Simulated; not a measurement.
Species: Cm III. Configuration: [Rn] 5f8 (the NIST ground configuration).

Calculated with a radial shooting solver on a logarithmic mesh with Libxc functionals: scalar-relativistic Kohn-Sham, LB94 model potential, spin-polarised, spherical densities, finite nucleus; open shells are filled with parallel spins first (spin-orbit coupling, left out, can overturn this in heavy ions); Fermi nuclear charge, rms radius 5.8153 fm.

Energy parts (hartree):
kinetic: 37426.0625
electron-nucleus: -79639.3110
Hartree: 11523.5419
(The LB94 potential has no energy functional, so no total or exchange-correlation energy is given.)

Orbitals (lengths in bohr, moments of r in powers of bohr; <r^-3> diverges for s and p1/2; r(90%) holds 90 % of the orbital's charge):
orbital  occ.  eigenvalue (hartree)  <r^-3>  r(90%)       <r^4>      <r^2>
1s down     1             -4744.534       -  0.0238   1.548e-07  0.0002310
1s up       1             -4744.534       -  0.0238   1.548e-07  0.0002310
2s down     1             -903.3039       -  0.0839  0.00002072   0.003430
2s up       1             -903.3029       -  0.0839  0.00002072   0.003430
2p down     3             -739.4840   57380  0.0828  0.00001970   0.003137
2p up       3             -739.4831   57380  0.0828  0.00001970   0.003137
3s up       1             -231.9926       -   0.203   0.0007289    0.02198
3s down     1             -231.9861       -   0.203   0.0007288    0.02198
3p up       3             -186.9817   14140   0.215   0.0008970    0.02395
3p down     3             -186.9733   14140   0.215   0.0008967    0.02395
3d up       5             -150.3117    1510   0.202   0.0006964    0.02002
3d down     5             -150.3063    1510   0.202   0.0006962    0.02001
4s up       1             -61.15183       -   0.427     0.01449     0.1008
4s down     1             -61.13170       -   0.427     0.01450     0.1009
4p up       3             -46.52094    3779   0.466     0.02048     0.1188
4p down     3             -46.50714    3776   0.467     0.02051     0.1189
4d up       5             -32.59876   371.9   0.494     0.02530     0.1288
4d down     5             -32.58707   371.5   0.494     0.02533     0.1289
4f up       7             -18.15813   85.13   0.503     0.02695     0.1242
4f down     7             -18.14310   85.05   0.503     0.02701     0.1244
5s down     1             -14.37771       -   0.862      0.2437     0.4173
5s up       1             -14.37735       -   0.863      0.2452     0.4184
5p up       3              -9.71881   948.9   0.984      0.4126     0.5379
5p down     3              -9.70386   955.2   0.982      0.4081     0.5353
5d up       5              -5.07881   76.61    1.17      0.8224     0.7386
5d down     5              -5.04230   77.61    1.17      0.8062     0.7317
6s up       1              -2.75063       -    1.92       5.934      2.029
6s down     1              -2.65949       -    1.93       6.037      2.040
6p up       3              -1.65189   148.0    2.44       15.32      3.205
6p down     3              -1.57196   143.1    2.48       16.38      3.297
5f up       7              -0.91685   8.246    2.02       7.916      1.914
5f down     1              -0.84749   8.417    2.05       8.620      1.951

The highest occupied level is 5f down at -23.061 eV. Spin moment in Bohr magnetons: 6.

The run behind this needed 0.32 s on one thread (processor not recorded).
